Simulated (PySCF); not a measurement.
One ligand changed at a time: L-Cu-X. All species are isolated molecules in the gas phase. One relaxed conformer stands for each flexible species; it need not be the lowest. Multiplicities are imposed; where one is given, others were not computed.

The numbers are results of TPSSh-D3(BJ)/def2-TZVP // TPSS-D3(BJ)/def2-SVP run with PySCF, not measurements. 

| species | coordination number | LUMO (eV) |
|---|---|---|
| L = NH3, X = OH ([Cu(NH3)(OH)]) | 2 | -0.88 |
| L = H2O, X = CH3 | 2 | -1.12 |
| L = H2O, X = OH ([Cu(H2O)(OH)]) | 2 | [?] |
| L = H2O, X = CN ([Cu(H2O)(CN)]) | [?] | [?] |
| L = CNH, X = CH3 | [?] | -1.65 |
| L = CNH, X = OH | 2 | -1.71 |
| L = C2H4, X = CH3 ([Cu(C2H4)(CH3)]) | 3 | -2.03 |
| L = C2H4, X = OH ([Cu(C2H4)(OH)]) | 3 | -2.01 |

Fill in the missing entries.


- L = H2O, X = OH ([Cu(H2O)(OH)]), LUMO (eV): -1.42
- L = H2O, X = CN ([Cu(H2O)(CN)]), coordination number: 2
- L = H2O, X = CN ([Cu(H2O)(CN)]), LUMO (eV): -1.90
- L = CNH, X = CH3, coordination number: 2
